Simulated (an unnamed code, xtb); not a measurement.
**C2H6AlNO3: which of two structures lies lower**

Structure a is `C=[N+]1C[O][Al-]1([OH])[OH]`, a singlet and structure b is a singlet given by its coordinates. Both are isolated molecules in the gas phase, relaxed with PBE0-D4/def2-SVP; the shapes shown needn't be the lowest conformers.

a (Å):

```yaml
atoms:
  - { symbol: C, position_ang: [0.3873, 0.1206, 0.6969] }
  - { symbol: C, position_ang: [-0.3726, -0.5341, -1.5417] }
  - { symbol: Al, position_ang: [-2.3594, 0.6550, -0.8224] }
  - { symbol: N, position_ang: [-0.4966, 0.0903, -0.2020] }
  - { symbol: O, position_ang: [-1.5859, -0.3001, -2.1207] }
  - { symbol: O, position_ang: [-2.3273, 2.3601, -0.9362] }
  - { symbol: O, position_ang: [-3.6592, -0.0433, 0.0491] }
  - { symbol: H, position_ang: [1.3763, -0.3453, 0.5613] }
  - { symbol: H, position_ang: [0.1748, 0.6258, 1.6472] }
  - { symbol: H, position_ang: [-0.1347, -1.6118, -1.4096] }
  - { symbol: H, position_ang: [0.4802, -0.0570, -2.0705] }
  - { symbol: H, position_ang: [-3.0859, 2.8937, -0.6979] }
  - { symbol: H, position_ang: [-3.9661, -0.9345, -0.1208] }
```

b (Å):

```csv
atom,x (Å),y (Å),z (Å)
C,1.0497,-0.0622,-0.3275
C,-0.2065,-0.8857,-0.3077
Al,-1.7257,0.5222,1.5664
N,-1.2588,-0.7104,0.3738
O,-0.1053,-1.9229,-1.1579
O,-0.6431,1.7698,1.9827
O,-3.2458,0.5045,2.3256
H,0.9773,0.7838,0.3666
H,1.2338,0.3043,-1.3491
H,1.9097,-0.6952,-0.0604
H,-0.9504,-2.3924,-1.0800
H,-0.8439,2.4579,2.6189
H,-3.9091,-0.1633,2.1455
```

Close contacts (Å): C1–C2 1.50, C2–N4 1.27, C2–O5 1.34, Al3–N4 1.78, Al3–O6 1.70, Al3–O7 1.70, C1–H8 1.10, C1–H9 1.10, C1–H10 1.10, O5–H11 0.97, O6–H12 0.96, O7–H13 0.96.

Problem. Estimate which is lower in electronic energy at CCSD(T)/def2-SVP + ΔMP2/def2-TZVPP, and by roughly how much.

Solution. CCSD(T)/def2-SVP + ΔMP2/def2-TZVPP gives E(b) − E(a) = −0.34 kJ/mol, slightly favouring structure b, which is too small a margin to settle the true order.

Level by level:

```json
{"level": "PBE0-D4/def2-SVP", "geometry": "PBE0-D4/def2-SVP", "E(b) − E(a) (kJ/mol)": "−8.77", "departure from the last row (kJ/mol)": "−8.44", "job, with rough time for the two": "optimisation, 1.8 min"}
{"level": "HF/def2-SVP", "geometry": "PBE0-D4/def2-SVP", "E(b) − E(a) (kJ/mol)": "−1.69", "departure from the last row (kJ/mol)": "−1.35", "job, with rough time for the two": "part of the CCSD(T) run"}
{"level": "MP2/def2-SVP", "geometry": "PBE0-D4/def2-SVP", "E(b) − E(a) (kJ/mol)": "−3.70", "departure from the last row (kJ/mol)": "−3.36", "job, with rough time for the two": "part of the CCSD(T) run"}
{"level": "CCSD(T)/def2-SVP", "geometry": "PBE0-D4/def2-SVP", "E(b) − E(a) (kJ/mol)": "+6.74", "departure from the last row (kJ/mol)": "+7.08", "job, with rough time for the two": "single point"}
{"level": "CCSD(T)/def2-SVP + ΔMP2/def2-TZVPP", "geometry": "PBE0-D4/def2-SVP", "E(b) − E(a) (kJ/mol)": "−0.34", "departure from the last row (kJ/mol)": "", "job, with rough time for the two": "single point, 95 s"}
```

The largest departure from CCSD(T)/def2-SVP + ΔMP2/def2-TZVPP is that of PBE0-D4/def2-SVP, 8.44 kJ/mol. Levels run at GFN2-xTB geometries aren't shown. The last row adds to CCSD(T) the change of the MP2 difference between the two basis sets, here −7.08 kJ/mol.

With thermal terms from frequencies at re-optimised GFN2-xTB minima (ideal gas, soft modes damped towards free rotors, one conformer each, 298.15 K, 1 atm): the zero-point term adds +1.57 kJ/mol; ΔH is +2.42 and ΔG −1.55 kJ/mol.

The correlated steps freeze 11 core orbitals. Codes used: unnamed code, xtb 6.7.1; the last row on 2 threads of Arm Neoverse V2 on a shared host.

Wall-clock times with 13 atoms in the input: unnamed code (10 runs), 0.22 to 74 s each. They ran on 2 threads of Arm Neoverse V2. The times give a sense of scale. The machines were shared, so the times are rough. The unnamed code was a development build.
